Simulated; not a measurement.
# Abstraction of Cl: C2H4Cl2Si + C2H2ClSi → C2H4ClSi + C2H2Cl2Si

Species: C2H4Cl2Si `C=C[SiH](Cl)Cl`, singlet; C2H2ClSi `C#C[SiH]Cl`, doublet; C2H4ClSi `C=C[SiH]Cl`, doublet; C2H2Cl2Si `C#C[SiH](Cl)Cl`, singlet. A radical takes Cl: the energy is the difference in strength between two Si–Cl bonds in different surroundings.

Shapes, held fixed at every level: PBE0-D4/def2-TZVP. Flexible molecules stand in one conformer, not always the lowest. Programs: an electronic-structure code. The zero-point and thermal change to 298 K, harmonic and unscaled (PBE0-D4/def2-TZVP), is -0.2 kJ/mol.

**Question.** Estimate ΔH(298 K) of this reaction.

**Answer.** The highest level, CCSD(T)/CBS estimate, gives ΔH(298 K) = +4.0 kJ/mol; the levels span +2.9 to +4.8. That is about zero within the method's error. The column of differences is taken from that level and isn't an error. No measured value is set beside it here. Spin contamination: C2H2ClSi (⟨S²⟩ up to 0.83), C2H4ClSi (⟨S²⟩ up to 0.87). Open shells run unrestricted. The CBS estimate extrapolates MP2 from def2-TZVPP and def2-QZVPP and adds CCSD(T) − MP2 in the triple-zeta set, cores frozen.

```json
{"level": "HF/def2-TZVPP", "kind": "Hartree–Fock", "ΔH(298 K) (kJ/mol)": "+2.9", "less CCSD(T)/CBS estimate": "-1.1"}
{"level": "PBE-D4/def2-TZVPP", "kind": "GGA", "ΔH(298 K) (kJ/mol)": "+4.7", "less CCSD(T)/CBS estimate": "+0.7"}
{"level": "PBE0-D4/def2-TZVPP", "kind": "global hybrid", "ΔH(298 K) (kJ/mol)": "+4.8", "less CCSD(T)/CBS estimate": "+0.8"}
{"level": "B2PLYP/def2-TZVPP", "kind": "double hybrid", "ΔH(298 K) (kJ/mol)": "+4.3", "less CCSD(T)/CBS estimate": "+0.3"}
{"level": "CCSD(T)/def2-SVP", "kind": "coupled cluster or CI", "ΔH(298 K) (kJ/mol)": "+3.9", "less CCSD(T)/CBS estimate": "-0.1"}
{"level": "CCSD/def2-SVP", "kind": "coupled cluster or CI", "ΔH(298 K) (kJ/mol)": "+3.8", "less CCSD(T)/CBS estimate": "-0.2"}
{"level": "CCSD/def2-TZVPP", "kind": "coupled cluster or CI", "ΔH(298 K) (kJ/mol)": "+4.1", "less CCSD(T)/CBS estimate": "+0.1"}
{"level": "CCSD(T)/CBS estimate", "kind": "coupled cluster or CI", "ΔH(298 K) (kJ/mol)": "+4.0", "less CCSD(T)/CBS estimate": "0.0"}
```

Time and hardware: 24 of the runs behind this (inputs of 6 to 9 atoms) took 0.9 s to 4.8 min of wall time each (median 8.3 s), on 2 to 4 threads of AMD EPYC 9R45 or Intel Xeon Platinum 8175M (where recorded). For example: PBE-D4/def2-TZVPP single point (4 runs), 0.9 to 6 s each; CCSD(T)/def2-SVP single point (4 runs), 1.2 to 9.5 s each; PBE0-D4/def2-TZVPP single point (4 runs), 1.1 to 8.5 s each; PBE0-D4/def2-TZVP vibrational analysis (4 runs), 49 s to 4.8 min each; CCSD(T)/def2-TZVPP single point (4 runs), 29 s to 3.6 min each. The times give a sense of scale, and aren't a controlled comparison. Some hosts were shared, so the times are rough. The program was a development build.
